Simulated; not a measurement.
Reaction (ligand exchange at the Sn–C bond): `B[CH2][SnH2][Cl]` + HI → `[Cl][SnH2][I]` + `BC`

Calculated with an electronic-structure code (gas phase, PBE0-D4/def2-TZVP geometries, no zero-point term in ΔE). CCSD(T)/CBS is the MP2 limit (def2-TZVPP, def2-QZVPP) plus CCSD(T) − MP2 in def2-TZVPP, frozen cores. This one scheme is used for every species. Functionals use def2-TZVPP. B3LYP here is the variant with VWN-RPA as its local correlation; programs differ in this. def2 core potentials past Kr. For I, Sn outer-core shells are correlated without core-valence functions, which leaves a few kJ/mol of doubt a bond. Each species was taken in one conformer, which may not be the lowest.

| level | ΔE (kJ/mol) |
| --- | --- |
| B3LYP-D4 | -99.2 |
| r2SCAN | -98.6 |
| PBE0 | -99.6 |
| CCSD/CBS(def2) | -99.3 |

Problem. What does CCSD(T)/CBS give? (Estimate.)

Solution. The calculation gave: -95.2 kJ/mol. The listed levels differ from it by -4.0, -3.4, -4.4, -4.1 kJ/mol.

Largest T1 diagnostic among the species: 0.012.

From PBE to PBE0 (25 % exact exchange), in def2-TZVPP and without D4, ΔE moves by −4.9 kJ/mol. In def2-TZVPP, CCSD(T) changes the Hartree–Fock value by +38.7 kJ/mol (the triples alone add +4.2 kJ/mol) and MP2 changes it by +33.9 kJ/mol.

CCSD(T)/CBS has its own doubt, a few kJ/mol and more with outer-core shells, so smaller differences from it don't rank the levels.

Wall times of runs on species here (2 to 10 atoms): PBE0-D4/def2-TZVPP single point (4 runs), 0.35 to 3.2 s each on 2 to 4 threads; PBE0-D4/def2-TZVP vibrational analysis (3 runs), 3.6 to 56 s each on 2 threads. The processor was Arm Neoverse V1 (where recorded). Some hosts were shared with other jobs. The program was a development build.
